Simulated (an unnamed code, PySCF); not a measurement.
Gas-phase reaction in SMILES: [CH3][Ge]([CH3])([CH3])[NH2] [[amino(dimethyl)germyl]methane] + H+ → [CH3][Ge]([CH3])([CH3])[NH3+]
Each molecule is optimised on its own at B3LYP-D3(BJ)/def2-TZVP (unnamed code), one conformer each, not searched for the lowest. Frequencies are from the unnamed code or PySCF.

Wanted: proton affinity (0 K, with B3LYP-D3(BJ) harmonic zero-point energies), positive where the reaction releases energy, in eV. Cores are frozen in the correlated levels unless marked. Spin-orbit coupling is left out. The frozen core is the preceding noble-gas configuration, with the filled d and f shells of earlier blocks. No relativistic terms. Basis-set limits of correlation are two-point, X^-3; Hartree-Fock from the larger set.

```csv
level,program,proton affinity (eV)
BHLYP/def2-TZVPD,unnamed code,?
r2SCANh/def2-TZVPD,unnamed code,?
PBE-QIDH/def2-TZVPD,unnamed code,9.94
CCSD/STO-3G,unnamed code,12.70
"CCSD(T)/CBS(cc-pVTZ,cc-pVQZ)",unnamed code,9.89
```

Question: Some entries are withheld; supply them.

Answer: 
- BHLYP/def2-TZVPD, proton affinity (eV): 9.99
- r2SCANh/def2-TZVPD, proton affinity (eV): 9.96
